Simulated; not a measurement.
A set of 12 reactions (group exchange), with CCSD(T)/CBS values in kJ/mol:

| reaction | ΔE |
| --- | --- |
| `N[SiH]([SiH3])BF` + `CCl` → `N[SiH]([SiH3])CCl` + `BF` | -24.8 |
| `O=[CH][GeH2][AlH2]` + `NC(O)(F)F` → `O[C](F)(F)[AlH2]` + `[NH2][GeH2][CH]=O` | 33.2 |
| `N[SiH2][AlH][TeH]` + `O=CO` → `O=C(O)[TeH]` + `N[SiH2][AlH2]` | 152.9 |
| `[CH3][Ga]([F])[SeH]` + `FB[SiH3]` → `FB([SiH3])[SeH]` + `[CH3][GaH][F]` | 29.9 |
| `[BH2][GaH][GeH2][CH3]` + SiH₄ → `[BH2][GaH][SiH3]` + `[CH3][GeH3]` | 19.3 |
| `CB(Cl)[SeH]` + `C[SiH2]F` → `C[SiH](F)[SeH]` + `CBCl` | 3.8 |
| `C#CB(O)F` + `CCO[SiH3]` → `OB(F)[SiH3]` + `C#COCC` | 236.7 |
| `C[SiH2]C(Cl)Cl` + `C=NC` → `C=NC[SiH2]C` + `ClCCl` | 5.0 |
| `[SiH3]C1N[SiH2]1` + `ClC1[SiH2][SiH2]1` → `[SiH3]C1(Cl)[SiH2][SiH2]1` + `C1N[SiH2]1` | -13.6 |
| `FC(F)[SiH2][SiH3]` + `C[O][AlH2]` → `[AlH2][O]C[SiH2][SiH3]` + `FCF` | -14.8 |
| `C=[C](F)[SnH2][CH3]` + `CSC` → `[CH3][SnH2][CH3]` + `C=C(F)SC` | -17.9 |
| `O=C[SiH2]O[SiH3]` + CH₄ → `C[SiH2]C=O` + `O[SiH3]` | 117.0 |

Isolated molecules relaxed with PBE0-D4/def2-TZVP; ΔE leaves out vibrations. CBS: MP2 limit from def2 TZ/QZ plus the TZ coupled-cluster correction, frozen cores. This one scheme is used for every species. Functionals use def2-TZVPP. B3LYP here is the variant with VWN-RPA as its local correlation; programs differ in this. def2 core potentials past Kr. For Ga, Ge, Se, Sn, Te outer-core shells are correlated without core-valence functions, which leaves a few kJ/mol of doubt a bond. Scalar relativity is left out up to krypton. One conformer a species, not always the lowest. Close contacts that the SMILES don't draw, and that count in the energies: H···Si 1.61 Å in `ClC1[SiH2][SiH2]1`; H···Si 1.61 Å in `[SiH3]C1(Cl)[SiH2][SiH2]1`.

(1) Give the mean, mean absolute and largest difference (level minus CCSD(T)/CBS, kJ/mol) for: PBE-D4, r2SCAN-D4, PBE0-D4, B3LYP-D4, ωB97X-V, ωB97M-V, r2SCAN, HF/def2-TZVPP, MP2/def2-TZVPP, HF/def2-QZVPP, MP2/def2-QZVPP, SCS-MP2/def2-QZVPP, HF/CBS(def2), CCSD/CBS(def2). (Best estimate.)

The largest T1 diagnostic in the set is 0.016, for `O=CO` (customary mark 0.02).

CCSD(T)/CBS is a level of theory with its own doubt, and the functionals carry their triple-zeta basis error, so these figures describe this set and don't rank the functionals.

Answers

(1) Computed: 
```
             level  mean  mean absolute  largest
            PBE-D4  -4.4            9.6    -38.6
         r2SCAN-D4  -1.1            5.9    -15.8
           PBE0-D4  -2.2            6.9    -27.8
          B3LYP-D4  -1.5            3.5    -12.8
           ωB97X-V  -2.0            4.0    -17.7
           ωB97M-V  -1.8            2.5     -8.3
            r2SCAN  -1.0            6.4    -15.8
     HF/def2-TZVPP   5.2            7.7     16.8
    MP2/def2-TZVPP  -0.2            3.4     -7.7
     HF/def2-QZVPP   5.0            7.9     16.3
    MP2/def2-QZVPP  -0.3            3.7      9.6
SCS-MP2/def2-QZVPP   0.2            3.5     10.8
      HF/CBS(def2)   5.0            7.9     16.4
    CCSD/CBS(def2)   0.9            1.5      3.7
```

Wall times of runs on species here (4 to 14 atoms): PBE-D4/def2-TZVPP single point (48 runs), 0.3 to 5.5 s each on 2 to 4 threads; B3LYP-D4/def2-TZVPP single point (48 runs), 0.4 to 14 s each on 2 to 4 threads; B97M-V/def2-TZVPP single point (36 runs), 1 to 18 s each on 2 to 4 threads; MP2/def2-QZVPP single point (41 runs), 4.3 to 55 s each on 2 to 4 threads, plus one NVIDIA H100 GPU for 2 of the runs; PBE0-D4/def2-TZVP relaxation (48 runs), 0.85 s to 1.8 min each on 2 to 4 threads, plus one NVIDIA H100 GPU for 2 of the runs; PBE0-D4/def2-TZVP vibrational analysis (36 runs), 1.7 s to 2.9 min each on 2 to 4 threads, plus one NVIDIA H100 GPU for 2 of the runs. They ran on various AMD EPYC, Arm Neoverse and Intel Xeon processors (where recorded). Some hosts and some GPUs were shared with other jobs. The program was a development build.
